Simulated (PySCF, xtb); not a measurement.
B(Br)(vinyl)(NH2) (C₂H₅BBrN), SMILES C=CB(N)Br.

GFN2-xTB (xtb 6.7.1) at its own geometry gives an orbital gap of 3.68 eV and a dipole moment of 5.59 D.

The structure is a stationary point at PBE0-D3(BJ)/def2-SVP. This is a generated structure with no PubChem entry under its InChIKey; it may be hypothetical. One conformer was computed; it need not be the lowest.

Q: What does PySCF with PBE/def2-TZVP give? (Estimate from the structure and the level; the computed values follow.)

A: gap 4.60 eV (levels -6.61 and -2.01 eV), dipole 2.71 D.
